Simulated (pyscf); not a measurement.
A first-order saddle from PySCF, ωB97X-D3(BJ)/def2-SVP:

```
Mo
O 1 1.6616
O 1 1.7549 2 115.18
H 3 1.3302 1 70.43 2 121.03
O 4 1.3312 3 131.22 1 -7.84
Cl 1 2.2609 2 110.11 5 130.41
```

Surface: singlet, charge 0. Lowest wavenumbers (cm⁻¹): 2130i, 165, 173, 261, 287.

Q: Name the species on either side of this saddle.

A: O=Mo(=O)(OH)–Cl <-> O=Mo(=O)(OH)–Cl, a hydrogen shift read from left to right: H–O broken and H–O formed. At ωB97M-D3(BJ)/def2-TZVP it lies +226.9 kJ/mol from the left side and +226.9 kJ/mol from the right (each side as separated species at their lowest minima found). At the saddle there is also a short H–Mo contact that neither side keeps, as the hydrogen passes between two oxygens on the same Mo. One saddle was located; it need not be the lowest between these sides. Elements past Kr carry the def2 core potentials, without spin-orbit coupling.
